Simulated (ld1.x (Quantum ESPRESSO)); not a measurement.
**Pseudopotential generation for nickel: TM, PBE, scalar-relativistic.**

Input for ld1.x (Quantum ESPRESSO) 7.5:

```
&input
   title='Ni', zed=28., rel=1, dft='PBE', iswitch=3,
   config='[Ar] 3d8 4s1 4p0',
   nld=3, rlderiv=1.25, eminld=-11.0, emaxld=5.0, deld=0.04
 /
 &inputp
   pseudotype=2, tm=.true., lloc=-2, rcloc=0.85,
   nlcc=.true., new_core_ps=.true., rcore=0.55,
   file_pseudopw='Ni.UPF', file_wfcaegen='ae.wfc', file_wfcncgen='nc.wfc', file_beta='beta', file_chi='chi'
 /
3
3S  1  0   2.00   0.00  1.15  1.15  0.0
3P  2  1   6.00   0.00  1.15  1.15  0.0
3D  3  2   8.00   0.00  0.85  0.85  0.0
 &test
   configts(1)='3s2 3p6 3d8 4s1 4p0'
 /
```

Command:

```bash
ld1.x < Ni.in > Ni.out
```

Output (shortened: banner, matrices, multipoles, cross overlaps and the repeated all-electron block are left out):

```
Program LD1 v.7.5
     --------------------------- All-electron run ----------------------------

     Ni
     scalar relativistic calculation

     atomic number is 28.00
     dft =PBE   lsd =0 sic =0 latt =0  beta=0.20 tr2=1.0E-14
     Exchange-correlation= PBE
                           (   1   4   3   4   0   0   0)
     mesh =1195 r(mesh) =  98.77016 a.u. xmin = -7.00 dx = 0.01250
     1 Ry =  13.60569312 eV, c = 137.03599908

     n l     nl                  e(Ry)          e(Ha)          e(eV)
     1 0     1S 1( 2.00)      -604.2594      -302.1297     -8221.3681
     2 0     2S 1( 2.00)       -72.8221       -36.4111      -990.7952
     2 1     2P 1( 6.00)       -62.7431       -31.3715      -853.6627
     3 0     3S 1( 2.00)        -8.8322        -4.4161      -120.1677
     3 1     3P 1( 6.00)        -5.9174        -2.9587       -80.5105
     3 2     3D 1( 8.00)        -1.3174        -0.6587       -17.9241
     4 0     4S 1( 1.00)        -0.9690        -0.4845       -13.1838
     4 1     4P 1( 0.00)        -0.5573        -0.2787        -7.5825

     final scf error:  6.5E-15 reached in  30 iterations

     Etot =   -3040.392221 Ry,   -1520.196111 Ha,  -41366.643535 eV

     Ekin =    3082.650373 Ry,    1541.325186 Ha,   41941.594975 eV
     Encl =   -7279.716439 Ry,   -3639.858220 Ha,  -99045.587898 eV
     Eh   =    1282.736655 Ry,     641.368328 Ha,   17452.521292 eV
     Exc  =    -126.062810 Ry,     -63.031405 Ha,   -1715.171904 eV

     normalization and overlap integrals

     s(1S/1S) =  1.000000  <r> =   0.0541  <r2> =    0.0039  r(max) =   0.0353
     s(2S/2S) =  1.000000  <r> =   0.2449  <r2> =    0.0708  r(max) =   0.2055
     s(2P/2P) =  1.000000  <r> =   0.2153  <r2> =    0.0569  r(max) =   0.1641
     s(3S/3S) =  1.000000  <r> =   0.7404  <r2> =    0.6333  r(max) =   0.6410
     s(3P/3P) =  1.000000  <r> =   0.7789  <r2> =    0.7166  r(max) =   0.6491
     s(3D/3D) =  1.000000  <r> =   0.9910  <r2> =    1.3076  r(max) =   0.6331
     s(4S/4S) =  1.000000  <r> =   2.5428  <r2> =    7.4295  r(max) =   2.1282
     s(4P/4P) =  1.000000  <r> =   3.2859  <r2> =   12.5165  r(max) =   2.6988

     ------------------------ End of All-electron run ------------------------

     --------------------- Generating NC pseudopotential ---------------------

      Generating local potential from pseudized AE potential:
      Matching radius rcloc =   0.8500
      Enforcing V''(0)=0 (lloc=-2)

      Local pseudo, rcloc= 0.855 Estimated cut-off energy=    42.95 Ry

      Computing core charge for nlcc:

       r > 0.55 : true rho core
      Core charge pseudized with two Bessel functions
      Integrated core pseudo-charge :   3.21

      Wfc   3S  rcut= 1.153  Using Troullier-Martins method

      Wfc   3P  rcut= 1.153  Using Troullier-Martins method

      Wfc   3D  rcut= 0.855  Using Troullier-Martins method

     ------------------- End of pseudopotential generation -------------------

     Computing logarithmic derivative in   1.25115
     Computing logarithmic derivative in   1.25115
     Computing the partial wave expansion
     R is outside the sphere for l=    0 j= 0.00
     R is outside the sphere for l=    1 j= 0.00
     R is outside the sphere for l=    2 j= 0.00

     ---------------------- Testing the pseudopotential ----------------------

     Ni
     scalar relativistic calculation

     atomic number is 28.00   valence charge is 18.00
     dft =PBE   lsd =0 sic =0 latt =0  beta=0.20 tr2=1.0E-14
     mesh =1195 r(mesh) =  98.77016 xmin = -7.00 dx = 0.01250

     n l     nl             e AE (Ry)        e PS (Ry)    De AE-PS (Ry)
     1 0     3S   1( 2.00)       -8.83216       -8.83216       -0.00000
     2 1     3P   1( 6.00)       -5.91742       -5.91743        0.00002
     3 2     3D   1( 8.00)       -1.31740       -1.31737       -0.00003
     2 0     4S   1( 1.00)       -0.96899       -0.99013        0.02114  !
     3 1     4P   1( 0.00)       -0.55731       -0.55843        0.00113

     eps = 8.9E-16  iter = 12

     Etot =   -3040.392221 Ry,   -1520.196111 Ha,  -41366.643535 eV
     Etotps =  -347.560800 Ry,    -173.780400 Ha,   -4728.805583 eV

     Ekin =     199.655253 Ry,      99.827627 Ha,    2716.448108 eV
     Encl =    -742.339717 Ry,    -371.169859 Ha,  -10100.046388 eV
     Ehrt =     284.886752 Ry,     142.443376 Ha,    3876.081728 eV
     Ecxc =     -42.458626 Ry,     -21.229313 Ha,    -577.679032 eV
     (Ecc =      -7.063464 Ry,      -3.531732 Ha,     -96.103319 eV)
     Epseu=     -47.304462 Ry,     -23.652231 Ha,    -643.609998 eV

     ---------------------- End of pseudopotential test ----------------------
```

The potential misses its own reference levels by up to 0.3 eV. ld1.x takes every shell without a wave as core, so the model core holds the 4s electrons as well and exchange and correlation see them twice. This cancels in the reference configuration, but the file is broken for other ones, and its errors say nothing about a proper core correction.

Generation and configuration tests took about 2.6 s on one core of a shared server CPU.

Transferability test of the new file with ld1.x, input:

```
&input
   title='Ni', zed=28., rel=1, dft='PBE', iswitch=2,
   config='[Ar] 3d8 4s1 4p0'
 /
 &test
   file_pseudo='Ni.UPF', nconf=8,
   configts(1)='3s2 3p6 3d8 4s1 4p0',
   configts(2)='3s2 3p6 3d8 4s2 4p0',
   configts(3)='3s2 3p6 3d8 4s0 4p0',
   configts(4)='3s2 3p6 3d7 4s0 4p0',
   configts(5)='3s2 3p6 3d8 4s0 4p1',
   configts(6)='3s2 3p6 3d7 4s2 4p1',
   configts(7)='3s2 3p6 3d7 4s2 4p0',
   configts(8)='3s2 3p5 3d8 4s2 4p0'
 /
```

```bash
ld1.x < Ni.test.in > Ni.test.out
```

Pseudopotential blocks of its output, shortened (energy terms left out):

```
     ---------------------- Testing the pseudopotential ----------------------

     n l     nl             e AE (Ry)        e PS (Ry)    De AE-PS (Ry)
     1 0     3S   1( 2.00)       -8.83216       -8.83216       -0.00000
     2 1     3P   1( 6.00)       -5.91742       -5.91743        0.00002
     3 2     3D   1( 8.00)       -1.31740       -1.31737       -0.00003
     2 0     4S   1( 1.00)       -0.96899       -0.99013        0.02114  !
     3 1     4P   1( 0.00)       -0.55731       -0.55843        0.00113

     eps = 6.2E-16  iter = 12

     Etot =   -3040.392221 Ry,   -1520.196111 Ha,  -41366.643535 eV
     Etotps =  -347.560800 Ry,    -173.780400 Ha,   -4728.805585 eV

     ---------------------- End of pseudopotential test ----------------------

          ---------------------- Testing the pseudopotential ----------------------

     n l     nl             e AE (Ry)        e PS (Ry)    De AE-PS (Ry)
     1 0     3S   1( 2.00)       -8.16269       -8.14510       -0.01759  !
     2 1     3P   1( 6.00)       -5.24690       -5.22979       -0.01711  !
     3 2     3D   1( 8.00)       -0.65222       -0.63500       -0.01722  !
     2 0     4S   1( 2.00)       -0.41473       -0.41354       -0.00118
     3 1     4P   1( 0.00)       -0.09004       -0.07630       -0.01374  !

     eps = 6.8E-15  iter = 16

     Etot =   -3041.077413 Ry,   -1520.538706 Ha,  -41375.966038 eV
     Etotps =  -348.255351 Ry,    -174.127675 Ha,   -4738.255432 eV
     dEtot_ae =      -0.685191 Ry
     dEtot_ps =      -0.694551 Ry,   Delta E=       0.009360 Ry

     ---------------------- End of pseudopotential test ----------------------

          ---------------------- Testing the pseudopotential ----------------------

     n l     nl             e AE (Ry)        e PS (Ry)    De AE-PS (Ry)
     1 0     3S   1( 2.00)       -9.60968       -9.63085        0.02117  !
     2 1     3P   1( 6.00)       -6.69549       -6.71589        0.02039  !
     3 2     3D   1( 8.00)       -2.08483       -2.10565        0.02081  !
     2 0     4S   1( 0.00)       -1.59120       -1.63938        0.04818  !
     3 1     4P   1( 0.00)       -1.10409       -1.13165        0.02757  !

     eps = 5.3E-15  iter =  7

     Etot =   -3039.116953 Ry,   -1519.558476 Ha,  -41349.292622 eV
     Etotps =  -346.251132 Ry,    -173.125566 Ha,   -4710.986649 eV
     dEtot_ae =       1.275269 Ry
     dEtot_ps =       1.309668 Ry,   Delta E=      -0.034399 Ry

     ---------------------- End of pseudopotential test ----------------------

          ---------------------- Testing the pseudopotential ----------------------

     n l     nl             e AE (Ry)        e PS (Ry)    De AE-PS (Ry)
     1 0     3S   1( 2.00)      -11.06764      -11.09685        0.02921  !
     2 1     3P   1( 6.00)       -8.13681       -8.16293        0.02612  !
     3 2     3D   1( 7.00)       -3.45909       -3.48426        0.02517  !
     2 0     4S   1( 0.00)       -2.46040       -2.53358        0.07318  !
     3 1     4P   1( 0.00)       -1.87049       -1.91117        0.04067  !

     eps = 3.6E-15  iter = 11

     Etot =   -3036.363194 Ry,   -1518.181597 Ha,  -41311.825830 eV
     Etotps =  -343.473939 Ry,    -171.736969 Ha,   -4673.201009 eV
     dEtot_ae =       4.029027 Ry
     dEtot_ps =       4.086861 Ry,   Delta E=      -0.057834 Ry

     ---------------------- End of pseudopotential test ----------------------

          ---------------------- Testing the pseudopotential ----------------------

     n l     nl             e AE (Ry)        e PS (Ry)    De AE-PS (Ry)
     1 0     3S   1( 2.00)       -8.95416       -8.96420        0.01004  !
     2 1     3P   1( 6.00)       -6.03947       -6.04874        0.00927  !
     3 2     3D   1( 8.00)       -1.43468       -1.44343        0.00875  !
     2 0     4S   1( 0.00)       -1.04178       -1.06779        0.02601  !
     3 1     4P   1( 1.00)       -0.61777       -0.61973        0.00197

     eps = 6.3E-15  iter = 10

     Etot =   -3039.974426 Ry,   -1519.987213 Ha,  -41360.959135 eV
     Etotps =  -347.120849 Ry,    -173.560425 Ha,   -4722.819751 eV
     dEtot_ae =       0.417796 Ry
     dEtot_ps =       0.439951 Ry,   Delta E=      -0.022155 Ry

     ---------------------- End of pseudopotential test ----------------------

          ---------------------- Testing the pseudopotential ----------------------

     n l     nl             e AE (Ry)        e PS (Ry)    De AE-PS (Ry)
     1 0     3S   1( 2.00)       -8.77313       -8.75420       -0.01894  !
     2 1     3P   1( 6.00)       -5.84367       -5.82422       -0.01945  !
     3 2     3D   1( 7.00)       -1.19138       -1.17037       -0.02101  !
     2 0     4S   1( 2.00)       -0.59353       -0.59860        0.00507  !
     3 1     4P   1( 1.00)       -0.19240       -0.17543       -0.01697  !

     eps = 2.7E-15  iter = 21

     Etot =   -3040.302371 Ry,   -1520.151185 Ha,  -41365.421059 eV
     Etotps =  -347.483632 Ry,    -173.741816 Ha,   -4727.755661 eV
     dEtot_ae =       0.089850 Ry
     dEtot_ps =       0.077168 Ry,   Delta E=       0.012682 Ry

     ---------------------- End of pseudopotential test ----------------------

          ---------------------- Testing the pseudopotential ----------------------

     n l     nl             e AE (Ry)        e PS (Ry)    De AE-PS (Ry)
     1 0     3S   1( 2.00)       -9.34722       -9.32922       -0.01799  !
     2 1     3P   1( 6.00)       -6.41800       -6.39967       -0.01834  !
     3 2     3D   1( 7.00)       -1.76401       -1.74440       -0.01961  !
     2 0     4S   1( 2.00)       -1.10187       -1.11682        0.01495  !
     3 1     4P   1( 0.00)       -0.64399       -0.63434       -0.00965  !

     eps = 6.7E-15  iter = 21

     Etot =   -3039.892641 Ry,   -1519.946321 Ha,  -41359.846405 eV
     Etotps =  -347.088383 Ry,    -173.544191 Ha,   -4722.378020 eV
     dEtot_ae =       0.499580 Ry
     dEtot_ps =       0.472417 Ry,   Delta E=       0.027163 Ry

     ---------------------- End of pseudopotential test ----------------------

          ---------------------- Testing the pseudopotential ----------------------

     n l     nl             e AE (Ry)        e PS (Ry)    De AE-PS (Ry)
     1 0     3S   1( 2.00)       -9.42248       -9.40020       -0.02227  !
     2 1     3P   1( 5.00)       -6.49249       -6.46843       -0.02407  !
     3 2     3D   1( 8.00)       -1.82240       -1.80434       -0.01806  !
     2 0     4S   1( 2.00)       -1.10930       -1.12433        0.01503  !
     3 1     4P   1( 0.00)       -0.64713       -0.63697       -0.01016  !

     eps = 6.8E-15  iter = 15

     Etot =   -3035.232496 Ry,   -1517.616248 Ha,  -41296.441893 eV
     Etotps =  -342.428611 Ry,    -171.214306 Ha,   -4658.978603 eV
     dEtot_ae =       5.159726 Ry
     dEtot_ps =       5.132189 Ry,   Delta E=       0.027537 Ry

     ---------------------- End of pseudopotential test ----------------------
```
